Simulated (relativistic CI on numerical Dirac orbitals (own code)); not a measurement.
**Energy levels of Rf84+**

Calculated at this level of theory: Dirac-Coulomb-Breit CI, separate exchange-only KLI orbitals for each configuration, model QED, unscaled Slater integrals (own radial code, finite nucleus).

Configuration list (outside the closed core [Ne]): 3s²3p⁶3d², 3s²3p⁵3d³, 3s3p⁶3d³, 3s²3p⁶3d4s, 3s²3p⁶3d4p, 3s²3p⁶3d4d, 3s²3p⁵3d²4s, 3s²3p⁶3d4f, 3s²3p⁵3d²4p, 3s²3p⁶4s², 3s²3p⁵3d²4d, 3p⁶3d⁴, 3p⁵3d⁵, 3p⁵3d⁴4s. Double excitations out of closed p, d and f shells are left out; levels of such configurations are missing from the list, as are those of other unlisted configurations, and high levels can miss mixing partners. These lack a partner that the ground configuration has and come out too high: 3s²3p⁵3d²4p, 3s²3p⁵3d²4d.

The lowest level is 3s²3p⁶3d² ³F2, with 69 % of that term; Hund's rules for 3s²3p⁶3d² give ³F with J = 2, in agreement.

| No. | Configuration | Term | J | E (eV) | % | Landé g | jj configuration (%) |
| --- | --- | --- | --- | --- | --- | --- | --- |
| 1 | 3s²3p⁶3d² | ³F | 2 | 0.00 | 69 | 0.762 | 3d3/2^2 (100) |
| 2 | 3s²3p⁶3d² | ³P | 0 | 40.08 | 63 |  | 3d3/2^2 (100) |
| 3 | 3s²3p⁶3d² | ³F | 3 | 362.53 | 100 | 1.057 | 3d3/2 3d5/2 (100) |
| 4 | 3s²3p⁶3d² | ³P | 2 | 378.85 | 50 | 1.144 | 3d3/2 3d5/2 (100) |
| 5 | 3s²3p⁶3d² | ¹G | 4 | 383.39 | 77 | 1.030 | 3d3/2 3d5/2 (100) |
| 6 | 3s²3p⁶3d² | ³P | 1 | 388.51 | 100 | 1.476 | 3d3/2 3d5/2 (100) |
| 7 | 3s²3p⁵3d³ | ³D° | 2 | 433.34 | 28 | 1.052 | 3p3/2^3 3d3/2^3 (100) |
| 8 | 3s²3p⁵3d³ | ³P° | 1 | 445.32 | 25 | 1.025 | 3p3/2^3 3d3/2^3 (99) |
| 9 | 3s²3p⁵3d³ | ³F° | 3 | 448.00 | 26 | 1.038 | 3p3/2^3 3d3/2^3 (100) |
| 10 | 3s²3p⁵3d³ | ³P° | 0 | 448.73 | 52 |  | 3p3/2^3 3d3/2^3 (100) |
| 11 | 3s²3p⁶3d² | ³F | 4 | 737.10 | 77 | 1.167 | 3d5/2^2 (100) |
| 12 | 3s²3p⁶3d² | ¹D | 2 | 752.29 | 48 | 1.180 | 3d5/2^2 (100) |
| 13 | 3s²3p⁵3d³ | ⁵F° | 3 | 780.19 | 38 | 1.231 | 3p3/2^3 3d3/2^2 3d5/2 (100) |
| 14 | 3s²3p⁵3d³ | ⁵G° | 4 | 788.29 | 33 | 1.161 | 3p3/2^3 3d3/2^2 3d5/2 (100) |
| 15 | 3s²3p⁶3d² | ¹S | 0 | 790.56 | 63 |  | 3d5/2^2 (100) |
| 16 | 3s²3p⁵3d³ | ³P° | 2 | 791.64 | 22 | 1.349 | 3p3/2^3 3d3/2^2 3d5/2 (100) |
| 17 | 3s²3p⁵3d³ | ³H° | 6 | 797.00 | 41 | 1.079 | 3p3/2^3 3d3/2^2 3d5/2 (100) |
| 18 | 3s²3p⁵3d³ | ⁵D° | 2 | 798.50 | 39 | 1.205 | 3p3/2^3 3d3/2^2 3d5/2 (99) |
| 19 | 3s²3p⁵3d³ | ³G° | 5 | 799.21 | 34 | 1.110 | 3p3/2^3 3d3/2^2 3d5/2 (100) |
| 20 | 3s²3p⁵3d³ | ⁵D° | 1 | 799.62 | 39 | 0.982 | 3p3/2^3 3d3/2^2 3d5/2 (100) |
| 21 | 3s²3p⁵3d³ | ³G° | 3 | 802.59 | 42 | 1.037 | 3p3/2^3 3d3/2^2 3d5/2 (100) |
| 22 | 3s²3p⁵3d³ | ³F° | 4 | 802.75 | 26 | 1.026 | 3p3/2^3 3d3/2^2 3d5/2 (100) |
| 23 | 3s²3p⁵3d³ | ⁵D° | 0 | 803.30 | 42 |  | 3p3/2^3 3d3/2^2 3d5/2 (99) |
| 24 | 3s²3p⁵3d³ | ³G° | 4 | 812.20 | 37 | 1.072 | 3p3/2^3 3d3/2^2 3d5/2 (100) |
| 25 | 3s²3p⁵3d³ | ³D° | 2 | 816.40 | 34 | 1.191 | 3p3/2^3 3d3/2^2 3d5/2 (100) |
| 26 | 3s²3p⁵3d³ | ³S° | 1 | 818.43 | 31 | 1.616 | 3p3/2^3 3d3/2^2 3d5/2 (100) |
| 27 | 3s²3p⁵3d³ | ³G° | 3 | 819.59 | 27 | 1.099 | 3p3/2^3 3d3/2^2 3d5/2 (99) |
| 28 | 3s²3p⁵3d³ | ¹H° | 5 | 823.26 | 33 | 1.043 | 3p3/2^3 3d3/2^2 3d5/2 (100) |
| 29 | 3s²3p⁵3d³ | ³F° | 4 | 846.94 | 48 | 1.187 | 3p3/2^3 3d3/2^2 3d5/2 (99) |
| 30 | 3s²3p⁵3d³ | ³P° | 2 | 853.78 | 26 | 1.135 | 3p3/2^3 3d3/2^2 3d5/2 (99) |
| 31 | 3s²3p⁵3d³ | ³G° | 3 | 864.97 | 50 | 0.904 | 3p3/2^3 3d3/2^2 3d5/2 (99) |
| 32 | 3s²3p⁵3d³ | ³D° | 1 | 865.45 | 47 | 0.697 | 3p3/2^3 3d3/2^2 3d5/2 (99) |
| 33 | 3s²3p⁵3d³ | ³F° | 2 | 868.90 | 46 | 0.867 | 3p3/2^3 3d3/2^2 3d5/2 (100) |
| 34 | 3s²3p⁵3d³ | ³D° | 3 | 871.52 | 42 | 1.164 | 3p3/2^3 3d3/2^2 3d5/2 (100) |
| 35 | 3s²3p⁵3d³ | ³D° | 1 | 910.35 | 34 | 1.001 | 3p3/2^3 3d3/2^2 3d5/2 (99) |
| 36 | 3s²3p⁵3d³ | ⁵F° | 4 | 1144.49 | 35 | 1.231 | 3p3/2^3 3d3/2 3d5/2^2 (100) |
| 37 | 3s²3p⁵3d³ | ⁵G° | 5 | 1150.27 | 51 | 1.199 | 3p3/2^3 3d3/2 3d5/2^2 (100) |
| 38 | 3s²3p⁵3d³ | ⁵G° | 6 | 1154.92 | 47 | 1.159 | 3p3/2^3 3d3/2 3d5/2^2 (100) |
| 39 | 3s²3p⁵3d³ | ³D° | 2 | 1156.55 | 31 | 1.151 | 3p3/2^3 3d3/2 3d5/2^2 (100) |
| 40 | 3s²3p⁵3d³ | ³I° | 7 | 1163.59 | 100 | 1.116 | 3p3/2^3 3d3/2 3d5/2^2 (100) |
| 41 | 3s²3p⁵3d³ | ³G° | 5 | 1168.18 | 37 | 1.136 | 3p3/2^3 3d3/2 3d5/2^2 (100) |
| 42 | 3s²3p⁵3d³ | ³G° | 3 | 1169.37 | 24 | 1.135 | 3p3/2^3 3d3/2 3d5/2^2 (100) |
| 43 | 3s²3p⁵3d³ | ³F° | 4 | 1169.73 | 29 | 1.194 | 3p3/2^3 3d3/2 3d5/2^2 (100) |
| 44 | 3s²3p⁵3d³ | ³P° | 1 | 1171.21 | 60 | 1.478 | 3p3/2^3 3d3/2 3d5/2^2 (100) |
| 45 | 3s²3p⁵3d³ | ³D° | 2 | 1172.18 | 32 | 1.372 | 3p3/2^3 3d3/2 3d5/2^2 (100) |

Energies count from the lowest computed level; ° marks odd parity. Filled j subshells are mostly left out of the jj labels.

The mean weight of the leading LS term, summed over parents, in these 45 levels is 45 %, and that of the leading jj configuration (from the same eigenvectors) 100 %, so jj coupling describes them better and the LS labels are nominal.

At this charge energies of transitions that change n are usually good to better than 1 %, and those within a shell (Δn = 0) to a few per cent.

LS names give the leading component of a level, which can be under half, so a name can repeat, a term be missing and a line seem to break the LS rules.

Time and hardware: the calculation behind this took 0.94 s on one thread of Arm Neoverse V2. The host was shared with other jobs, which can slow a run.
